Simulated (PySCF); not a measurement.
## Ionisation energy of Es⁹⁴⁺ by level of theory

Es⁹⁴⁺ [He] 2s2 2p1 (2P) → Es⁹⁵⁺ [He] 2s2 (1S), as a difference of total energies. All numbers are calculated (PySCF 2.14, scalar relativity by spin-free X2C-1e, in an even-tempered Gaussian basis (18 s from 87 bohr⁻², ratio 2.2; 13 p from 110 bohr⁻², ratio 2.2; 5 d from 410 bohr⁻², ratio 2.4; 5 f from 620 bohr⁻², ratio 2.4; 4 g from 930 bohr⁻², ratio 2.4)). Correlated levels: nothing frozen; virtual orbitals above 40 to 60 times the deepest correlated orbital energy dropped. The calculations carry no spin-orbit coupling.

```csv
method,ionisation energy (eV)
UHF,33848.8
LDA,33832.3
PBE,33852.0
PBE0,33851.5
r2SCAN,33857.7
BP86,33856.1
B97-3,33849.6
MP2 (all electrons),33849.3
SCS-MP2 (all electrons),33849.1
```

A first-order spin-orbit estimate (lowest level to lowest level, LS coupling) adds 3363.3 eV.

For this ion Breit and QED terms and the two-electron picture change, all absent here, outweigh the differences among the correlated methods.

First order in ζ underestimates the shift of j = l − 1/2 levels at high Z.

For comparison: 38100 ± 400 eV (theoretical estimate listed by NIST; NIST Atomic Spectra Database, ionization energies).
